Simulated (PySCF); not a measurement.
**A series of derivatives of C=CO[SiH3]**

Parent skeleton `[CH2:1]=[CH:2][O:3][SiH3:4]`; one hydrogen on atom 4 is replaced by X. Hydrogens on one atom are averaged.

PySCF 2.14.0 with density-fitted response routines calculation with shielding tensors at PBE0/pcSseg-1 (GIAO) and geometry from PBE0-D3(BJ)/def2-SVP; single conformer, relativity neglected, averaged over atoms made equivalent by symmetry, fast rotation or ring inversion, isolated molecule.

Shifts are taken against calculated references (same method and geometry level): ¹³C (σ = 184.41 ppm) and ²⁹Si (σ = 351.99 ppm) and ¹H (σ = 31.27 ppm) against TMS; H2O for ¹⁷O (σ = 334.56 ppm).

Parent (X = H): C1 94.3, C2 158.7, O3 105.5, Si4 -36.8, H(C1) 4.31, H(C2) 6.60, H(Si4) 4.86 ppm. Effects are Δδ = δ(X) − δ(H), positive for deshielding.

**Question.** Order these by the shift of O3, most shielded first.
A. X = COCH3
B. X = CH2CN
C. X = OiPr
D. X = cBu

**Answer.** A (+3.8 ppm), B (+10.1 ppm), D (+14.0 ppm), C (+29.5 ppm).

Experimental scales use liquid or dissolved standards, which lie at an offset from isolated H2O (liquid H2O: subtract about 36 ppm).

Time and hardware: 5 timed runs behind this (PBE0/pcSseg-1 NMR shielding; inputs of 10 to 20 atoms) needed 6.1 to 65 s of wall time each (median 52 s), on one thread of various Arm Neoverse and Intel Xeon processors. The hosts were shared with other jobs.
